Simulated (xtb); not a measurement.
n-butyl acetate (C₆H₁₂O₂), singlet, geometry from GFN2-xTB. Base run: GFN2-xTB (xtb).

Geometry (Å):
```xyz
20

C     -3.8944     0.5945    -0.3391
C     -2.6800    -0.3159    -0.2049
C     -1.3848     0.4873    -0.1195
C     -0.1722    -0.4209     0.0152
O      1.0003     0.3918     0.0828
C      2.1680    -0.2518     0.1777
C      3.3156     0.7225     0.2373
O      2.2680    -1.4495     0.2089
H     -3.8183     1.2023    -1.2378
H     -4.8070     0.0067    -0.3984
H     -3.9694     1.2596     0.5181
H     -2.7832    -0.9313     0.6912
H     -2.6320    -0.9882    -1.0640
H     -1.4198     1.1583     0.7406
H     -1.2680     1.0999    -1.0153
H     -0.2330    -1.0330     0.9225
H     -0.0859    -1.0987    -0.8419
H      3.1870     1.3807     1.0927
H      3.3183     1.3321    -0.6627
H      4.2512     0.1789     0.3218
```
All else is at xtb's defaults.
Base energy -27.11573 Eh.

Variants of this job, named by their change:

```json
[
 {"change": "base", "ΔE vs base (kcal/mol)": "0.000", "SCF cycles": "10", "dipole (D)": "2.62"},
 {"change": "charge = -1; multiplicity = 2", "ΔE vs base (kcal/mol)": "-45.91", "SCF cycles": "11", "dipole (D)": "-"},
 {"change": "charge = 0; multiplicity = 5", "ΔE vs base (kcal/mol)": "406.5", "SCF cycles": "13", "dipole (D)": "2.39"},
 {"change": "charge = 2; multiplicity = 1", "ΔE vs base (kcal/mol)": "753.2", "SCF cycles": "23", "dipole (D)": "-"},
 {"change": "charge = 1; multiplicity = 4", "ΔE vs base (kcal/mol)": "458.6", "SCF cycles": "18", "dipole (D)": "-"},
 {"change": "charge = 1; multiplicity = 2", "ΔE vs base (kcal/mol)": "322.0", "SCF cycles": "18", "dipole (D)": "-"},
 {"change": "charge = 0; multiplicity = 3", "ΔE vs base (kcal/mol)": "130.8", "SCF cycles": "11", "dipole (D)": "2.50"}
]
```

All states are at the same geometry, so the differences are vertical. In GFN-xTB differences between charges lack an empirical shift and aren't ionisation energies, and spin states lack spin polarisation.
